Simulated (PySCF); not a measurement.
## C₆ coefficients of unlike pairs at BHandHLYP

Calculated with PySCF 2.14 from the dipole response of each species, C₆(A,B) = (3/π) ∫ α_A(iu) α_B(iu) du, in atomic units, from isotropic polarisabilities. For ions this is the dispersion term alone; charge-induced terms of lower order in 1/R come first.

```csv
species,configuration,basis,relativity,α (bohr³),C₆ (like pair)
I,[Kr] 4d10 5s2 5p5 (2P),aug-cc-pV5Z-PP with ECP28MDF (8s8p6d4f3g2h),core potential,32.55,349.9
Ag⁺,[Kr] 4d10 (1S),"x2c-TZVPPall with one added diffuse shell each of s, p, d, f type (9s7p7d3f1g)",spin-free X2C,9.450,56.11
At,[Xe] 4f14 5d10 6s2 6p5 (2P),"aug-cc-pVTZ-PP with one added diffuse shell each of d, f type with ECP60MDF (6s5p5d3f)",core potential,39.07,471.2
Ag³⁺,[Kr] 4d8 (3F),"x2c-TZVPPall with one added diffuse shell each of s, p, d, f type (9s7p7d3f1g)",spin-free X2C,3.867,17.29
```

Estimate C₆ for At with I.

The integral gives 405.8. The combination rule 2 C_A C_B / (C_A α_B/α_A + C_B α_A/α_B) gives 405.8 and the geometric mean 406.0.

No spin-orbit coupling is included.

The other pairs:

```csv
pair,C₆
"Ag³⁺, At",76.41
"Ag³⁺, I",66.54
"Ag³⁺, Ag⁺",30.35
"Ag⁺, I",132.8
"At, Ag⁺",153.2
```
